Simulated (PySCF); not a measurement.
A geometry optimisation on pivaloyl fluoride (`C(F)(=O)C(C)(C)C`).

Computed with PBE0-D3(BJ)/def2-SVP geometry optimisation, gas phase (PySCF 2.14.0). Start geometry: GFN2-xTB. The input is one job of a driver script: a line of settings, then coordinates in Å.

Command:
```bash
OMP_NUM_THREADS=1 python probes_run.py task.json out
```

Input:
```
{"job": {"xc": "PBE0", "basis": "def2-SVP", "d3": "d3bj", "grid": 1, "kind": "geom"}, "charge": 0, "multiplicity": 1}
C      0.133993     1.301871    -0.804987
C     -0.056964     0.039536     0.034842
C     -0.438034    -1.151632    -0.854569
C      1.216209    -0.281627     0.829294
C     -1.176559     0.273151     1.011653
O     -1.857864     1.221353     1.177641
F     -1.386358    -0.827507     1.799765
H      0.389172     2.147102    -0.170725
H      0.933272     1.150947    -1.525511
H     -0.780096     1.544499    -1.340984
H      0.367825    -1.350892    -1.556536
H     -1.343220    -0.935800    -1.418049
H     -0.606281    -2.042877    -0.254750
H      1.477070     0.546860     1.484289
H      1.078553    -1.174227     1.434824
H      2.041684    -0.451812     0.142391
```

Problem. Estimate the output.

Solution. 
```
step   0  E = -370.36474269  max force = 0.013395
step   1  E = -370.36523857  max force = 0.009913
step   2  E = -370.36557227  max force = 0.006571
step   3  E = -370.36579966  max force = 0.001242
step   4  E = -370.36586880  max force = 0.000627
step   5  E = -370.36598492  max force = 0.004107
step   6  E = -370.36605253  max force = 0.002890
step   7  E = -370.36608788  max force = 0.001783
step   8  E = -370.36610684  max force = 0.000903
step   9  E = -370.36611432  max force = 0.000117
optimisation converged
```

Energies in Eh; «max force» is the largest Cartesian gradient component in Eh/bohr.

Problem. How much energy does the optimisation release, in kJ/mol?

Solution. E(step 0) − E(last step) = 0.001372 Eh, which is 3.6 kJ/mol.

Problem. Give the first gradient maximum in eV/Å.

Solution. With 1 Eh/bohr = 51.422 eV/Å, 0.689 eV/Å.

Main results: final energy -370.36611 Eh after 9 steps; dipole 2.88 D.

Problem. Give the final coordinates.

Solution. 0.022 Å rms from the input after alignment:
```
atom  x, y, z in Å
C1     0.1777    1.3482   -0.7018
C2    -0.0590    0.0359    0.0380
C3    -0.3803   -1.0948   -0.9486
C4     1.1653   -0.3409    0.8841
C5    -1.2394    0.2100    0.9686
O6    -1.9002    1.1743    1.1522
F7    -1.5051   -0.9251    1.6423
H8     0.3718    2.1713    0.0006
H9     1.0454    1.2489   -1.3708
H10   -0.6972    1.6269   -1.3066
H11    0.4704   -1.2371   -1.6322
H12   -1.2663   -0.8557   -1.5565
H13   -0.5648   -2.0432   -0.4249
H14    1.4085    0.4500    1.6100
H15    0.9977   -1.2774    1.4345
H16    2.0371   -0.4776    0.2265
```

Time: 1.7 min wall; peak memory 0.59 GiB. Hardware: an Arm Neoverse V1 with one thread, shared host with 32 logical CPUs at a one-minute load of 13.
Labels such as C1 count atoms from 1, the log's own numbers from 0.
